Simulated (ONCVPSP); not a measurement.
thallium (Tl): ONCV pseudisation with PBEsol, scalar-relativistic reference atom.

```json
{
 "Element": "Tl (Z = 81)",
 "Generator": "ONCVPSP 4.0.1",
 "Type": "optimised norm-conserving Vanderbilt (ONCV)",
 "Functional": "PBEsol",
 "Relativity": "scalar-relativistic",
 "Frozen core": "[Xe] 4f14",
 "Valence charge": "13",
 "Reference configuration": "5d10 6s1.5 6p1.5",
 "Partial waves": "6s: rc 1.65 bohr, ncon 4, nbas 9, qcut 4.7 1/bohr, 3 projectors, debl 3.4 Ha; 6p: rc 2.75 bohr, ncon 5, nbas 8, qcut 2.6 1/bohr, 3 projectors, debl 3.2 Ha; 5d: rc 2.10 bohr, ncon 4, nbas 8, qcut 6.8 1/bohr, 3 projectors, debl 1.4 Ha; f scattering state at 0.37 Ha: rc 2.65 bohr, ncon 4, nbas 6, qcut 3.7 1/bohr, 2 projectors, debl 0.7 Ha",
 "Local potential": "polynomial inside 1.10 bohr (lpopt 5, dvloc0 0 Ha)",
 "Core correction": "Teter function, fcfact 2, rcfact 1.1"
}
```

Task: Does this generation succeed?

Result: No. ONCVPSP 4.0.1 stopped with "test_data: must have ncon+3 <= nbas <= ncon+5, l= 3": the input breaks a rule of the program on the basis size: nbas must lie between ncon + 3 and ncon + 5.

Timing: the ONCVPSP run behind this lasted 0.01 s of wall time on one thread (processor not recorded).
